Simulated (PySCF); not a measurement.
C$_{3}$H$_{10}$NSi, charge -1, singlet, at a GFN2-xTB geometry (a state made from the parent by changing its charge) (in this run its highest filled SCF level lies above zero, so its values depend strongly on the basis, on diffuse functions most of all); PySCF with R2SCAN/STO-3G.

The PySCF input:
```python
from pyscf import gto, scf, dft

mol = gto.Mole()
mol.atom = '''
    C     0.20000905    1.36379360   -1.24399285
    Si   -0.16066030    0.04883476    0.14355533
    C    -0.41341765   -1.57246960   -0.84302981
    C     1.63251475   -0.14812354    0.87164720
    N    -1.44931414    0.24570930    1.15638562
    H    -0.69576575    1.53282157   -1.84011767
    H     1.00130770    1.09022456   -1.93019099
    H     0.46832763    2.32181289   -0.79776772
    H    -0.47208684   -2.42236765   -0.16907322
    H     0.39061130   -1.76539484   -1.55170445
    H    -1.34479682   -1.53587133   -1.40064650
    H     2.39661814   -0.39234712    0.13389127
    H     1.94343759    0.77145747    1.36829830
    H     1.64481175   -0.93408283    1.62559218
    H    -1.45265851    1.07089290    1.74949751
'''
mol.basis = 'sto-3g'
mol.charge = -1
mol.verbose = 4
mol.symmetry = True
mol.build()

mf = dft.RKS(mol)
mf.xc = 'r2scan'
mf.kernel()
mf.analyze()
```

What the program printed (banner, timings and long lists left out):

```
PySCF version 2.14.0

[INPUT] verbose = 4
[INPUT] num. atoms = 15
[INPUT] num. electrons = 50
[INPUT] charge = -1
[INPUT] spin (= nelec alpha-beta = 2S) = 0
[INPUT] symmetry True subgroup None
[INPUT] Mole.unit = angstrom
[INPUT] Symbol           X                Y                Z      unit          X                Y                Z       unit  Magmom
[...]
nuclear repulsion = 237.175181553319
point group symmetry = C1
symmetry origin: [0. 0. 0.]
symmetry axis x: [1. 0. 0.]
symmetry axis y: [0. 1. 0.]
symmetry axis z: [0. 0. 1.]
num. orbitals of irrep A = 39
number of shells = 27
number of NR pGTOs = 117
number of NR cGTOs = 39
basis = sto-3g
ecp = {}

******** <class 'pyscf.dft.rks.RKS'> ********
method = RKS
initial guess = minao
damping factor = 0
level_shift factor = 0
DIIS = <class 'pyscf.scf.diis.CDIIS'>
diis_start_cycle = 1
diis_space = 8
diis_damp = 0
SCF conv_tol = 1e-09
SCF conv_tol_grad = None
SCF max_cycles = 50
direct_scf = True
direct_scf_tol = 1e-13
XC library pyscf.dft.libxc version 7.1.2
    S. Lehtola, C. Steigemann, M. J. T. Oliveira, and M. A. L. Marques,  SoftwareX 7, 1–5 (2018)
XC functionals = r2scan
    J. W. Furness, A. D. Kaplan, J. Ning, J. P. Perdew, and J. Sun,  J. Phys. Chem. Lett. 11, 8208–8215 (2020)
    J. W. Furness, A. D. Kaplan, J. Ning, J. P. Perdew, and J. Sun,  J. Phys. Chem. Lett. 11, 9248–9248 (2020)
    J. W. Furness, A. D. Kaplan, J. Ning, J. P. Perdew, and J. Sun,  J. Phys. Chem. Lett. 11, 8208–8215 (2020)
    J. W. Furness, A. D. Kaplan, J. Ning, J. P. Perdew, and J. Sun,  J. Phys. Chem. Lett. 11, 9248–9248 (2020)
radial grids:
    Treutler-Ahlrichs [JCP 102, 346 (1995); DOI:10.1063/1.469408] (M4) radial grids

becke partition: Becke, JCP 88, 2547 (1988); DOI:10.1063/1.454033
pruning grids: <function nwchem_prune>
grids dens level: 3
symmetrized grids: True
atomic radii adjust function: <function treutler_atomic_radii_adjust>
small_rho_cutoff = 0
Set gradient conv threshold to 3.16228e-05
Initial guess from minao.
tot grids = 173520
init E= -458.792518202252
[...]
cycle= 1 E= -458.594126766336  delta_E= 0.198  |g|= 0.786  |ddm|= 4.52
[...]
cycle= 2 E= -457.331553202427  delta_E= 1.26  |g|= 2.19  |ddm|= 4.65
[...]
cycle= 3 E= -458.793404490739  delta_E= -1.46  |g|= 0.342  |ddm|= 3.87
[...]
cycle= 4 E= -458.828067949808  delta_E= -0.0347  |g|= 0.112  |ddm|= 0.659
[...]
cycle= 5 E= -458.832105772338  delta_E= -0.00404  |g|= 0.0162  |ddm|= 0.166
[...]
cycle= 6 E= -458.832209728757  delta_E= -0.000104  |g|= 0.00332  |ddm|= 0.0289
[...]
cycle= 7 E= -458.832214005878  delta_E= -4.28e-06  |g|= 0.000493  |ddm|= 0.00678
[...]
cycle= 8 E= -458.832214077204  delta_E= -7.13e-08  |g|= 0.000149  |ddm|= 0.000888
[...]
cycle= 9 E= -458.832214084292  delta_E= -7.09e-09  |g|= 1.32e-05  |ddm|= 0.000233
[...]
cycle= 10 E= -458.832214084373  delta_E= -8.07e-11  |g|= 5.96e-07  |ddm|= 3.15e-05
[...]
Extra cycle  E= -458.832214084373  delta_E= 3.41e-13  |g|= 6.91e-07  |ddm|= 2.2e-06
converged SCF energy = -458.832214084373
**** SCF Summaries ****
Total Energy =                        -458.832214084372538
Nuclear Repulsion Energy =             237.175181553319078
One-electron Energy =                -1115.216878912027823
Two-electron Energy =                  419.209483274336264
Two-electron Coulomb Energy =          467.636545644128432
DFT Exchange-Correlation Energy =      -48.427062369792175
HOMO-LUMO gap [eV] =                     7.122226393276799
**** MO energy ****
[...]
 ** Mulliken pop on meta-lowdin orthogonal AOs  **
 ** Mulliken pop  **
[...]
 ** Mulliken atomic charges  **
charge of    0C =     -0.33591
charge of    1Si =      0.62420
charge of    2C =     -0.32089
charge of    3C =     -0.33590
charge of    4N =     -0.68615
charge of    5H =      0.00443
charge of    6H =      0.00054
charge of    7H =      0.00217
charge of    8H =      0.01432
charge of    9H =      0.00746
charge of   10H =      0.01467
charge of   11H =      0.00056
charge of   12H =      0.00216
charge of   13H =      0.00446
charge of   14H =      0.00388

WARN: System has nonzero charge -1; the dipole moment is origin-dependent.
Location of origin: [0. 0. 0.]

Dipole moment(X, Y, Z, Debye):  2.91945,  0.00277, -1.97307
```
